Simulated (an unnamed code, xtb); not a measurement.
Ligand exchange: InCl + C2H3ClF2 → InF + C2H3Cl2F

Species: InCl, singlet; C2H3ClF2 (1-chloro-1,1-difluoroethane) `CC(F)(F)Cl`, singlet; InF, singlet; C2H3Cl2F (1,1-dichloro-1-fluoroethane) `CC(F)(Cl)Cl`, singlet. The partners trade Cl for F: In–Cl and C–F bonds give way to In–F and C–Cl.

Shapes, held fixed at every level: PBE0-D4/def2-TZVP. Programs: unnamed code, xtb 6.7.1. The zero-point and thermal change to 298 K, harmonic and unscaled (PBE0-D4/def2-TZVP), is -2.8 kJ/mol.

```tsv
level	kind	ΔH(298 K) (kJ/mol)	less CCSD(T)/def2-TZVPP	core time (sum over the molecules)
GFN2-xTB	semi-empirical	-11.5	-83.0	–
HF/def2-SVP	Hartree–Fock	+123.2	+51.7	–
PBE-D4/def2-TZVPP	GGA	+62.6	-8.9	16 s
r2SCAN-D4/def2-TZVPP	meta-GGA	+73.0	+1.5	29 s
B2PLYP/def2-TZVPP	double hybrid	+69.6	-1.9	33 s
MP2/def2-SVP	perturbation theory	+77.2	+5.7	–
CCSD(T)/def2-SVP	coupled cluster or CI	+84.4	+12.9	20 s
CCSD(T)/def2-TZVPP	coupled cluster or CI	+71.5	0.0	6.4 min
```

The highest level, CCSD(T)/def2-TZVPP, gives ΔH(298 K) = +71.5 kJ/mol; the levels span -11.5 to +123.2. They disagree on the sign: 7 of 8 are positive. GFN2-xTB strays far from the other rows. The column of differences is taken from that level and isn't an error. No measured value is set beside it here. For atoms past krypton def2 sets carry core potentials with scalar relativity. Correlated rows may include outer-core shells of In, which these sets cover unevenly. Core time is wall time times threads, on shared x86 and Arm servers, and rough.

Run times: wall time, on 1 to 4 threads of various AMD EPYC, Arm Neoverse and Intel Xeon processors. For example: PBE0-D4/def2-TZVP vibrational analysis in the unnamed code (4 runs, 2 to 8 atoms), 7.5 to 76 s each on 2 to 4 threads. Each time covers all that its run computed. The hosts were shared, and the unnamed code was a development build.
